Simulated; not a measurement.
Question: Species: Lr36+. Configuration: [Kr] 4d10 4f14 5s2 5p5. All-electron calculation, scalar-relativistic Kohn-Sham, SCAN, spin-polarised, spherical densities, finite nucleus; open shells are filled with parallel spins first (spin-orbit coupling, left out, can overturn this in heavy ions); meta-GGA in the generalised Kohn-Sham scheme; Fermi nuclear charge, rms radius 5.95 fm (estimated from 0.836 A^(1/3) + 0.57 fm). Program: a radial shooting solver on a logarithmic mesh with Libxc functionals. Some entries of the table are withheld. Estimate them.

orbital  occ.  eigenvalue (eV)  <r> (bohr)  r(max) (bohr)
1s up       1        -155094.2     0.01142       0.006490
1s down     1        -155093.8     0.01142       0.006490
2s up       1        -31345.08     0.04787        0.04012
2s down     1        -31344.75     0.04787        0.04012
2p up       3        -25069.24     0.04632        0.03565
2p down     3        -25068.79     0.04632        0.03565
3s up       1        -9065.071      0.1239         0.1145
3s down     1        -9064.654      0.1239         0.1146
3p up       3        -7358.986      0.1309         0.1203
3p down     3        -7358.554      0.1309         0.1203
3d up       5        -6133.724      0.1199        0.09911
3d down     5        -6133.259      0.1199        0.09912
4s up       1        -3276.340      0.2637         0.2532
4s down     1        -3275.858      0.2638         0.2533
4p up       3        -2714.264      0.2880         0.2756
4p down     3        -2713.954      0.2880         0.2757
4d up       5        -2241.053      0.2957         0.2772
4d down     5        -2240.607      0.2957         0.2773
4f up       7        -1779.207      0.2812         0.2347
4f down     7        -1778.629      0.2812         0.2347
5s up       1        -1545.300      0.5038         0.4977
5s down     1        -1541.092      0.5029         0.4966
5p up       3        -1339.335      0.5517            (1)
5p down     2        -1335.052      0.5518            (2)

Answer: 
(1) 5p up r(max) (bohr): 0.5488
(2) 5p down r(max) (bohr): 0.5481

Timing: the run behind this needed 0.27 s of wall time on one thread (processor not recorded).
